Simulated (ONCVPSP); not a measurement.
**PBE ONCV dataset for radium (Ra), fully relativistic all-electron reference.**

* Element: Ra (Z = 88)
* Generator: ONCVPSP 4.0.1
* Type: optimised norm-conserving Vanderbilt (ONCV)
* Functional: PBE
* Relativity: fully relativistic
* Frozen core: [Xe] 4f14 5d10
* Valence charge: 10
* Reference configuration: 6s2 6p6 7s2
* Partial waves: 6s+7s: rc 3.10 bohr, ncon 4, nbas 7, qcut 3.5 1/bohr, 2 projectors; 6p: rc 3.30 bohr, ncon 3, nbas 7, qcut 5.3 1/bohr, 2 projectors, debl 1.1 Ha; d scattering state at 0.42 Ha: rc 3.55 bohr, ncon 4, nbas 8, qcut 2.5 1/bohr, 2 projectors, debl 2.9 Ha
* Local potential: polynomial inside 3.00 bohr (lpopt 5, dvloc0 2 Ha)
* Core correction: none

Open shells are filled in proportion to 2j + 1.

In the d channel the program set the typed energies aside and used 0.050, 2.950 Ha (j = l + 1/2; the other j can differ).

All-electron outer shells of the reference configuration (PBE, scalar-relativistic, ld1.x):

| shell | level (eV) | outermost node (bohr) | outermost maximum (bohr) |
| --- | --- | --- | --- |
| 6s | -34.97 | 0.86 | 1.53 |
| 6p | -16.58 | 0.98 | 1.84 |
| 7s | -3.28 | 2.00 | 4.10 |

Question: Estimate the cutoffs (Ha) at which the residual kinetic energy of the hardest occupied pseudo-wave falls to 1 and 0.1 mHa per electron.

Answer: 6.5 Ha and 8.6 Ha.

Question: Does the potential have ghost states?

Answer: No bound ghost flagged; no localised positive-energy state flagged.

Question: Which valence shell sets the plane-wave cutoff?

Answer: 6p: 7 Ha for 1 mHa per electron, against 4 Ha for 7s.

Question: Tests: 6s2 6p6 7s1; 6s2 6p6 7s0; 6s2 6p6 7s1.5; 6s2 6p6 6d0.5 7s1.5. Which has the largest error in its energy relative to the reference configuration, and how large is it?

Answer: 6s2 6p6 6d0.5 7s1.5, with -0.8 meV (all-electron minus pseudo) on +0.99 eV.

The ONCVPSP run behind this needed 8.1 s (wall time) on one thread (processor not recorded).
